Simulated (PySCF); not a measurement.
O2Si, charge +2, singlet, at a GFN2-xTB geometry of the parent state (a state made from the parent by changing its charge); MP2/6-31G* run with PySCF.

Input for PySCF:
```python
from pyscf import gto, scf, mp

mol = gto.M(
    atom='''
O    -1.489616    0.176880   -0.042451
Si   -0.004916   -0.054538    0.039928
O     1.498219   -0.081438   -0.027423
''',
    basis='6-31g*',
    charge=2,
    spin=0,
    verbose=4,
)

mf = scf.RHF(mol)
mf.kernel()

pt = mp.MP2(mf)
pt.kernel()
print('E(MP2) = %.10f' % pt.e_tot)
```

Output, abridged:

```
PySCF version 2.14.0

[INPUT] verbose = 4
[INPUT] num. atoms = 3
[INPUT] num. electrons = 28
[INPUT] charge = 2
[INPUT] spin (= nelec alpha-beta = 2S) = 0
[INPUT] symmetry False subgroup None
[INPUT] Mole.unit = angstrom
[INPUT] Symbol           X                Y                Z      unit          X                Y                Z       unit  Magmom
[INPUT]  1 O     -1.489616000000   0.176880000000  -0.042451000000 AA   -2.814966270770   0.334254756913  -0.080220763714 Bohr   0.0
[INPUT]  2 Si    -0.004916000000  -0.054538000000   0.039928000000 AA   -0.009289893628  -0.103061883382   0.075452984702 Bohr   0.0
[INPUT]  3 O      1.498219000000  -0.081438000000  -0.027423000000 AA    2.831223584620  -0.153895516132  -0.051821959514 Bohr   0.0

nuclear repulsion = 90.0601599717378
number of shells = 20
number of NR pGTOs = 105
number of NR cGTOs = 46
basis = 6-31g*
ecp = {}

******** <class 'pyscf.scf.hf.RHF'> ********
method = RHF
initial guess = minao
damping factor = 0
level_shift factor = 0
DIIS = <class 'pyscf.scf.diis.CDIIS'>
diis_start_cycle = 1
diis_space = 8
diis_damp = 0
SCF conv_tol = 1e-09
SCF conv_tol_grad = None
SCF max_cycles = 50
direct_scf = True
direct_scf_tol = 1e-13
Set gradient conv threshold to 3.16228e-05
Initial guess from minao.
init E= -438.674792083407

WARN: HOMO -0.502422751181458 == LUMO -0.502160786198593

cycle= 1 E= -437.188387612417  delta_E= 1.49  |g|= 0.607  |ddm|= 2.17
  HOMO = -1.10365443782616  LUMO = -0.873028711688921  gap/eV = 6.27565
cycle= 2 E= -437.31358809805  delta_E= -0.125  |g|= 0.124  |ddm|= 0.954
  HOMO = -1.05715739063682  LUMO = -0.816444203123003  gap/eV = 6.55014
cycle= 3 E= -437.321230959209  delta_E= -0.00764  |g|= 0.0492  |ddm|= 0.159
  HOMO = -1.04634852252708  LUMO = -0.796949469434653  gap/eV = 6.78649
cycle= 4 E= -437.323349143717  delta_E= -0.00212  |g|= 0.0319  |ddm|= 0.0888
  HOMO = -1.04830658140652  LUMO = -0.796745738385764  gap/eV = 6.84532
cycle= 5 E= -437.323934633287  delta_E= -0.000585  |g|= 0.00931  |ddm|= 0.0511
  HOMO = -1.04755705406767  LUMO = -0.794060283878454  gap/eV = 6.89800
cycle= 6 E= -437.324069044481  delta_E= -0.000134  |g|= 0.0035  |ddm|= 0.0331
  HOMO = -1.04754227752331  LUMO = -0.793948409827945  gap/eV = 6.90064
cycle= 7 E= -437.324095151732  delta_E= -2.61e-05  |g|= 0.00304  |ddm|= 0.00927
  HOMO = -1.04757242538638  LUMO = -0.793941540229627  gap/eV = 6.90165
cycle= 8 E= -437.324158068651  delta_E= -6.29e-05  |g|= 0.00218  |ddm|= 0.0278
  HOMO = -1.04757522590652  LUMO = -0.793868443745901  gap/eV = 6.90371
cycle= 9 E= -437.324205757197  delta_E= -4.77e-05  |g|= 0.00178  |ddm|= 0.0392
  HOMO = -1.0475845717402  LUMO = -0.793879704062941  gap/eV = 6.90366
cycle= 10 E= -437.324211858449  delta_E= -6.1e-06  |g|= 0.000613  |ddm|= 0.0138
  HOMO = -1.04762758599634  LUMO = -0.794070599641161  gap/eV = 6.89964
cycle= 11 E= -437.324212574829  delta_E= -7.16e-07  |g|= 0.000176  |ddm|= 0.00404
  HOMO = -1.04764049215804  LUMO = -0.7940673786007  gap/eV = 6.90008
cycle= 12 E= -437.324212663957  delta_E= -8.91e-08  |g|= 3.82e-05  |ddm|= 0.00183
  HOMO = -1.04763427118145  LUMO = -0.794042655414497  gap/eV = 6.90058
cycle= 13 E= -437.324212665254  delta_E= -1.3e-09  |g|= 9.07e-06  |ddm|= 0.000127
  HOMO = -1.04763332050796  LUMO = -0.794045585588759  gap/eV = 6.90047
cycle= 14 E= -437.324212665305  delta_E= -5.15e-11  |g|= 1.9e-06  |ddm|= 3.88e-05
  HOMO = -1.04763375019179  LUMO = -0.794046118327322  gap/eV = 6.90047
Extra cycle  E= -437.324212665305  delta_E= 5.68e-13  |g|= 9.71e-07  |ddm|= 1.97e-06
converged SCF energy = -437.324212665305

******** <class 'pyscf.mp.mp2.RMP2'> ********
nocc = 14, nmo = 46
E(RMP2) = -437.832666163377  E_corr = -0.508453498071833
E(SCS-RMP2) = -437.827028363783  E_corr = -0.502815698478147
E_corr(same-spin) = -0.123840576009292
E_corr(oppo-spin) = -0.384612922062542
E(MP2) = -437.8326661634
```
